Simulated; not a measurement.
Values are calculated unless marked as measured or tabulated.
Si4+, 10 electrons, occupied as [Ne]. Code: a radial shooting solver on a logarithmic mesh with Libxc functionals. Model: Dirac Kohn-Sham, PBEsol, spin-unpolarised, spherical densities, point nucleus.

X-ray form factor f0, the Fourier transform of the density (f0(0) = 10):

sin(theta)/lambda (1/angstrom),f0 (electrons)
0.05,9.946
0.1,9.788
0.15,9.533
0.2,9.193
0.25,8.782
0.3,8.317
0.4,7.295
0.5,6.250
0.6,5.274
0.8,3.708
1,2.686
1.25,1.970
1.5,1.605
2,1.265

Timing: the run behind this took 0.05 s on one thread (processor not recorded).
